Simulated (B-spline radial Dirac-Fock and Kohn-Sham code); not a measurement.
## Auger decay of the M1 hole in At

System: the free astatine atom in the configuration [Xe] 4f14 5d10 6s2 6p5.

The run's input, task.json:

```json
{"items": [{
  "Z": 85,
  "q": 0,
  "cfg": [[1, 0, 2], [2, 0, 2], [2, 1, 6], [3, 0, 2], [3, 1, 6], [3, 2, 10], [4, 0, 2], [4, 1, 6], [4, 2, 10], [4, 3, 14], [5, 0, 2], [5, 1, 6], [5, 2, 10], [6, 0, 2], [6, 1, 5]],
  "A": 210,
  "rrms": 5.5391,
  "do": ["binding", "quiet", "decay"],
  "holes": ["K", "L1", "L2", "L3", "M1", "M2", "M3", "M4", "M5", "N1", "N2", "N3", "N4", "N5", "N6", "N7"]
}]}
```

Launch: `python xray_run.py task.json out`

Method: independent-particle rates on relativistic LDA orbitals of the hole state (multipoles up to L = 3, Coulomb Auger matrix elements, transition energies from Dirac-Fock). Computed with a B-spline atomic structure program. Kinetic energies are configuration averages from the vacuum level; the two-hole energies are estimated from single-hole states.

```
transition  kinetic energy (eV)  width (meV)  share (%)
   M1-M2N6                68.77          317        1.7
   M1-M2N7                74.59          397        2.1
   M1-M2O1                90.51          263        1.4
   M1-M3N3                101.0         1100        5.8
   M1-M2O2                143.7          261        1.4
   M1-M2O3                    –          335        1.8
   M1-M4N1                321.8          508        2.7
   M1-M3N4                326.6          307        1.6
   M1-M3N5                355.1          577        3.0
   M1-M5N1                443.0          704        3.7
   M1-M3N6                653.0         3860       20.3
   M1-M3N7                660.3         4750       25.0
   M1-M4N5                866.7          225        1.2
   M1-M5N4                959.5          255        1.3
   M1-M5N5                988.9          353        1.9
   M1-M5N7               1294.6          338        1.8
```

A dash stands for an energy that rests on an unreliable hole state.

Coster-Kronig rates are the weakest part of this model and often come out 1.5 to 2.5 times too large. The listed channels hold 77 % of the non-radiative rate. Summed by principal shells, of 19.0 eV in all: MMN 78.8 %, MMO 12.7 %, MNN 5.9 %, MNO 1.3 %, MMP 1.1 %.
